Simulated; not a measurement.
Two isomers of C2H4BFO: A = `O/C=C/BF`, B = `OC1CB1F`.

Isolated molecules relaxed with PBE0-D4/def2-TZVP; ΔE leaves out vibrations. CCSD(T)/CBS adds triple-zeta CCSD(T) − MP2 to the extrapolated MP2 energy (def2 sets, frozen cores). DFT in def2-TZVPP. B3LYP here is the variant with VWN-RPA as its local correlation; programs differ in this. Each species was taken in one conformer, which may not be the lowest.

A:

Z-matrix (Å, degrees):
```
C
C 1 1.343
O 1 1.333 2 127.4
H 1 1.086 2 121.7 3 180.0
B 2 1.517 1 118.5 3 -180.0
H 2 1.090 1 119.2 3 0.0
H 3 0.965 1 109.5 2 -0.0
F 5 1.332 2 120.7 1 -180.0
H 5 1.202 2 122.2 1 0.0
```

B:

```xyz
9

O    -1.302   -0.245   -1.042
C    -0.281   -0.554   -0.130
C     1.003    0.349   -0.185
B     0.108    0.355    1.030
F    -0.240    0.956    2.141
H    -2.145   -0.304   -0.585
H    -0.014   -1.613   -0.105
H     0.926    1.232   -0.820
H     1.944   -0.176   -0.302
```

(1) Which isomer does CCSD(T)/CBS put lower? Give the gap. (An estimate is asked.)

(2) Give E(B) − E(A) in kJ/mol with BLYP-D4, PBE-D4, CCSD/def2-TZVPP, HF/def2-TZVPP, CCSD(T)/def2-SVP, B3LYP, LDA (SPW92). (An estimate is asked.)

(3) Does the order hold for the free energy at 298.15 K (harmonic terms from PBE0-D4)? (Estimate.)

Largest T1 diagnostic: 0.014.

Answers

(1) The calculation gave: A, by 144.9 kJ/mol.

(2) Computed: BLYP-D4 157.3, PBE-D4 137.7, CCSD/def2-TZVPP 145.9, HF/def2-TZVPP 168.0, CCSD(T)/def2-SVP 148.1, B3LYP 153.3, LDA (SPW92) 126.1. None reverses the order clearly.

(3) The calculation gave: Yes: G(B) − G(A) = +142.5 kJ/mol, for one conformer each.

In def2-TZVPP, CCSD(T) changes the Hartree–Fock value by −20.3 kJ/mol (the triples alone add +1.8 kJ/mol) and MP2 changes it by −23.3 kJ/mol. From BLYP to BHLYP (50 % exact exchange), in def2-TZVPP and without D4, E(B) − E(A) moves by −4.8 kJ/mol.

Wall-clock times of runs on species here (9 atoms): BLYP-D4/def2-TZVPP single point (2 runs), 1.9 to 2.6 s each; PBE-D4/def2-TZVPP single point (2 runs), 2.3 to 3.2 s each; PBE0-D4/def2-TZVPP single point (2 runs), 2.4 to 3.4 s each; PBE0-D4/def2-TZVP relaxation (2 runs), 29 to 40 s each; CCSD(T)/def2-TZVPP single point (2 runs), 97 s to 2.4 min each; PBE0-D4/def2-TZVP vibrational analysis (2 runs), 1.8 to 2.4 min each. They ran on 2 threads of Arm Neoverse V1 or Arm Neoverse V2. The hosts were shared with other jobs. The program was a development build.
